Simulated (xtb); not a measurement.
C3H8NO (SMILES C[NH+](C)C=O), charge +1, singlet, at a GFN2-xTB geometry, atoms displaced at random by about 0.06 Å a coordinate; xtb with GFN2-xTB.

Starting point, a job that works:

Input for xtb:
```
$ xtb mol.xyz --gfn 2 --chrg 1 --uhf 0 --ohess --json

# file mol.xyz
13

C     -0.49168841     1.50067314    -0.35954185
N     -0.33359700     0.20754645     0.45393959
C     -1.32139320    -0.60653802     0.09817636
C      1.22052229    -0.34282600     0.09198274
O      1.23105844    -1.16255870    -0.49172666
H     -0.47302890     1.41751958    -1.32583890
H      0.27194082     2.35030591    -0.04874003
H     -1.43483455     2.01787468    -0.08550526
H     -0.26367677     0.53206748     1.43903132
H     -1.29860740    -0.94631368    -0.93436287
H     -1.03700337    -1.58732392     0.78994356
H     -2.26663949    -0.28908820     0.47638120
H      1.97616733     0.50907393     0.33286543
```

It converges to -17.01890 Eh.

Edit:
```diff
-$ xtb mol.xyz --gfn 2 --chrg 1 --uhf 0 --ohess --json
+$ xtb mol.xyz --gfn 2 --chrg 1 --uhf 0 --ohess --gnf2 --json
```

Q: What does the program do after this edit?

A: An option is misspelt. The program ignores the option; the run is otherwise unchanged.

Edit:
```diff
-$ xtb mol.xyz --gfn 2 --chrg 1 --uhf 0 --ohess --json
+$ xtb mol.xyz --gfn 2 --chrg 1 --uhf 0 --ohess --iterations 3 --json
```

Q: Predict the outcome of the edited job.

A: --iterations 3 is too few SCF cycles. The run doesn't converge: `-1- scf: Self consistent charge iterator did not converge`.

Edit:
```diff
-$ xtb mol.xyz --gfn 2 --chrg 1 --uhf 0 --ohess --json
+$ xtb mol.xyz --gfn 3 --chrg 1 --uhf 0 --ohess --json
```

Q: What does the program do after this edit?

A: --gfn 3 names no method. The program accepts it and gives the same energy as the correct input, -17.01890 Eh, so here the slip does no harm.
